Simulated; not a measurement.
Reactions of C₂H₉BN₂, SMILES `CNBCN`.

Gas-phase electronic energies from the program, PBE0-D4/def2-TZVP geometries. CBS: MP2 limit from def2 TZ/QZ plus the TZ coupled-cluster correction, frozen cores. This one scheme is used for every species. DFT in def2-TZVPP. B3LYP here is the variant with VWN-RPA as its local correlation; programs differ in this. Triplets are unrestricted, without spin–orbit coupling. Elements past krypton have def2 core potentials. For Br, Ga, Ge, Sn, Te outer-core shells are correlated without core-valence functions, which leaves a few kJ/mol of doubt a bond. Scalar relativity is left out up to krypton. One conformer a species, not always the lowest.

| reaction | PBE-D4 (kJ/mol) | B3LYP-D4 (kJ/mol) | ωB97M-V (kJ/mol) | CCSD(T)/CBS(def2) (kJ/mol) |
| --- | --- | --- | --- | --- |
| `CNBCN` → `BNCCN` | 11 | 10 | 9 | 8 |
| `CNBCN` + HBr → `CNBCBr` + NH₃ | -40 | -41 | -38 | -44 |
| `CNBCN` + `[F][Al]([Cl])[Br]` → `NCBBr` + `C[NH][Al]([F])[Cl]` | 107 | 108 | 110 | 108 |
| `CNBCN` + H₂Te → `NCB[TeH]` + CH₃NH₂ | 69 | 77 | 79 | 67 |
| `CNBCN` + `NC1CO1` → `CNBN` + `NCC1CO1` | -108 | -113 | -114 | -114 |
| `CNBCN` + H₂ → `BNC` + CH₃NH₂ | -26 | -32 | -30 | -30 |
| `CNBCN` → `CNBN` + `[CH2]` (triplet) | 308 | 290 | 301 | 300 |
| `CNBCN` + `[OH][GaH][F]` → `CNBF` + `N[CH2][GaH][OH]` | -28 | -27 | -24 | -24 |
| `CNBCN` + `[CH3][GeH2][TeH]` → `NCB[TeH]` + `C[NH][GeH2][CH3]` | 143 | 147 | 146 | 137 |
| `CNBCN` + `C[CH2][SnH2][SiH3]` → `CCBCN` + `C[NH][SnH2][SiH3]` | 131 | 131 | 131 | 132 |

Largest T1 diagnostic: 0.015, for `[OH][GaH][F]`.

Wall-clock times of runs on species here (2 to 15 atoms): PBE-D4/def2-TZVPP single point (25 runs), 0.1 to 3.5 s each on 2 to 4 threads, plus one NVIDIA H100 GPU for one of the runs; CCSD(T)/def2-TZVPP single point (25 runs), 0.1 s to 16 min each on 2 to 4 threads, plus one NVIDIA H100 GPU for 2 of the runs. They ran on various AMD EPYC and Arm Neoverse processors (where recorded). Some hosts and some GPUs were shared, and the program was a development build.
